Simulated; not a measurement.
Question: The table gives one normalised radial function P(r) = r R(r) of Th3+ in [Xe] 4f14 5d10 5f1 6s1.75 6p6 7p0.25 (r in bohr). Method: scalar-relativistic Kohn-Sham, SCAN, spin-unpolarised, spherical densities, finite nucleus; meta-GGA in the generalised Kohn-Sham scheme; Fermi nuclear charge, rms radius 5.7848 fm; computed with a radial shooting solver on a logarithmic mesh with Libxc functionals.

r	P
0.001058	0.0009
0.001457	0.0015
0.002007	0.0025
0.002764	0.0042
0.003806	0.0069
0.005241	0.0112
0.007218	0.0178
0.00994	0.0274
0.01369	0.0402
0.01885	0.0547
0.02596	0.0658
0.03575	0.0637
0.04923	0.0361
0.0678	-0.0204
0.09262	-0.0787
0.1276	-0.0847
0.1757	0.0036
0.2419	0.1160
0.3331	0.0953
0.4588	-0.0845
0.6318	-0.1934
0.8701	-0.0312
1.198	0.2482
1.65	0.2737
2.272	-0.0506
3.129	-0.4587
4.309	-0.5804
5.935	-0.3438
8.173	-0.0909
11.25	-0.0090

Which n and l does it have? It may be an empty orbital.

Answer: n = 7, l = 1: the number of nodes gives n - l - 1 = 5, the rise at small r (about r^(l+1), flatter next to the nucleus through relativity) gives l, and the extent must fit the shell. The curve is that of 7p. 7p: eigenvalue -15.515 eV, 5 radial nodes at r = 0.0612, 0.174, 0.401, 0.901, 2.19 bohr, <r> = 4.28 bohr, 90 % of the charge inside 5.98 bohr.

The calculation behind this took 0.18 s of wall time on one thread (processor not recorded).
